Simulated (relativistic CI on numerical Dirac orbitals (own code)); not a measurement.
## Slater and spin-orbit integrals, Rg39+

Computed by Dirac-Coulomb-Breit CI, orbitals from a KLI potential per configuration, QED by a radiative potential, unscaled Slater integrals (own radial code, finite nucleus).

Slater integrals F^k, G^k are unscaled and averaged over j, outside the closed core [Kr] 4d10 4f14; ζ comes from projecting the Hamiltonian with its Breit term on Σ l·s of the shell.

- 5s2.5p6.5d4: F^2(5d,5d) = 195020, F^4(5d,5d) = 135290, ζ(5d) = 122150 cm⁻¹; <r>(5d) = 0.5292, <r^2>(5d) = 0.3153 (bohr units).
- 5s2.5p6.5d3.5f: F^2(5d,5d) = 195010, F^4(5d,5d) = 135270, ζ(5d) = 122360, F^2(5d,5f) = 187950, F^4(5d,5f) = 129070, G^1(5d,5f) = 230700, G^3(5d,5f) = 149610, G^5(5d,5f) = 110100, ζ(5f) = 22841 cm⁻¹; <r>(5d) = 0.5292, <r^2>(5d) = 0.3153, <r>(5f) = 0.5526, <r^2>(5f) = 0.3464 (bohr units).
- 5s2.5p5.5d5: ζ(5p) = 1.2607e+06, F^2(5d,5d) = 195100, F^4(5d,5d) = 135330, F^2(5p,5d) = 200410, G^1(5p,5d) = 244810, G^3(5p,5d) = 156980, ζ(5d) = 122580 cm⁻¹; <r>(5p) = 0.4875, <r^2>(5p) = 0.267, <r>(5d) = 0.529, <r^2>(5d) = 0.3151 (bohr units).

Task: Give the Racah parameters of the d shell in 5s2.5p6.5d4.

Result: B = F²/49 − 5F⁴/441 = 2446 cm⁻¹ and C = 35F⁴/441 = 10737 cm⁻¹.

Averages of the first 10 configurations, taken without configuration mixing, which lowers the lowest level and can move excited configurations by several eV; other configurations of the list can lie among them:

```
    Configuration  Parity  States  Average energy above the lowest level (eV)
      5s2.5p6.5d4    even     210                                        93.4
   5s2.5p6.5d3.5f     odd    1680                                       322.5
      5s2.5p5.5d5     odd    1512                                       365.0
   5s2.5p6.5d3.5g    even    2160                                       533.4
   5s2.5p6.5d3.6s    even     240                                       380.6
       5s.5p6.5d5    even     504                                       639.3
5s2.5p6.5d2.5f.6s     odd    1260                                       611.0
   5s2.5p6.5d3.6p     odd     720                                       502.8
    5s.5p6.5d4.5f     odd    5880                                       867.0
5s2.5p6.5d2.6s.6p     odd     540                                       791.6
```

Time and hardware: the calculation behind this took 3.6 s on one thread of Arm Neoverse N1. The host was shared, so the time is rough.
